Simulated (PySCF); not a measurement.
Induced dipoles and field energies

Compound: 2-(ethylthio)butane, C6H14S.
Atom-mapped SMILES: `[CH3:1][CH2:2][S:3][C@H:4]([CH3:5])[CH2:6][CH3:7]` (hydrogens: H8, H9, H10 on C1; H11, H12 on C2; H13 on C4; H14, H15, H16 on C5; H17, H18 on C6; H19, H20, H21 on C7)

Cartesian coordinates in Å at the GFN2-xTB level; atoms count from 1:
```xyz
21
C6H14S angstrom
C     -2.2083   -1.3663   -0.4138
C     -2.0936    0.1137   -0.7275
S     -0.4188    0.5794   -1.2844
C      0.4675    0.6710    0.3310
C      0.4525    2.1057    0.8344
C      1.8848    0.1342    0.1592
C      1.9055   -1.3592   -0.1393
H     -3.2272   -1.6084   -0.1170
H     -1.9507   -1.9554   -1.2908
H     -1.5379   -1.6478    0.3961
H     -2.7480    0.3853   -1.5549
H     -2.3400    0.7320    0.1359
H     -0.0894    0.0261    1.0149
H      0.9130    2.1653    1.8194
H     -0.5678    2.4776    0.9067
H      1.0033    2.7476    0.1505
H      2.3700    0.6769   -0.6546
H      2.4439    0.3322    1.0779
H      1.3410   -1.5686   -1.0445
H      2.9265   -1.7036   -0.2824
H      1.4649   -1.9209    0.6827
```

Level: PBE0/def2-SVPD (PySCF); nuclei fixed, core orbitals frozen in the response. Permanent dipole (-0.536, -0.386, 1.564) D (1 au = 2.5417 D). Static polarisability (au):

```
x   105.59   3.86   5.84
y     3.86  95.36   3.13
z     5.84   3.13  86.42
```

Only the terms in μ and α are kept: μ(F) = μ + αF and ΔE = −μ·F − ½ F·αF.

Task: A field of 0.001 au (0.051 V/Å) is applied along each axis in both senses. Find the induced dipole, the size of the total dipole and the two energy terms.

Result: 
```csv
field along,induced x (D),induced y (D),induced z (D),total size (D),−μ·F (kJ/mol),−½F·αF (kJ/mol)
+x,0.268,0.010,0.015,1.645,+0.554,-0.139
−x,-0.268,-0.010,-0.015,1.790,-0.554,-0.139
+y,0.010,0.242,0.008,1.664,+0.399,-0.125
−y,-0.010,-0.242,-0.008,1.765,-0.399,-0.125
+z,0.015,0.008,0.220,1.896,-1.616,-0.113
−z,-0.015,-0.008,-0.220,1.505,+1.616,-0.113
```

Task: For the field (0.0005, -0.0003, 0.0002) au, what is the induced dipole, and what angle does it make with the field?

Result: αF = (0.134, -0.066, 0.049) D, at 4.5° to the field. The polarisability along this direction, F·αF/F², is 100.19 au, against a mean of 95.79 au.

Task: Which field along μ doubles the dipole in that direction (linear response)?

Result: The polarisability along the dipole is 84.64 au, so F = 0.6680 au / 84.64 au = 0.0079 au = 0.41 V/Å; higher-order terms are ignored.

Task: What field makes μF equal to kT at 100 K?

Result: kT = 0.3167 × 10⁻³ Eh, so F = 0.000474 au = 2.44 MV/cm.

Task: Induction energy −ᾱe²/2R⁴ of a unit charge at 15 Å, the molecule taken as a point?

Result: R = 28.35 bohr, so the energy is −95.8/(2 × 28.35⁴) Eh = -0.195 kJ/mol. The charge–dipole term at its most favourable orientation, −μe/R², is -2.18 kJ/mol.

The structure is a single GFN2-xTB conformer in the gas phase; no vibrational or solvent corrections.

Run time: a run of the TDDFT PBE0/def2-SVPD calculation behind this (21 atoms in its input) took 40 s of wall time on one thread of Intel Xeon 6975P-C, with a peak memory of 1 GiB. The host was shared with other jobs.
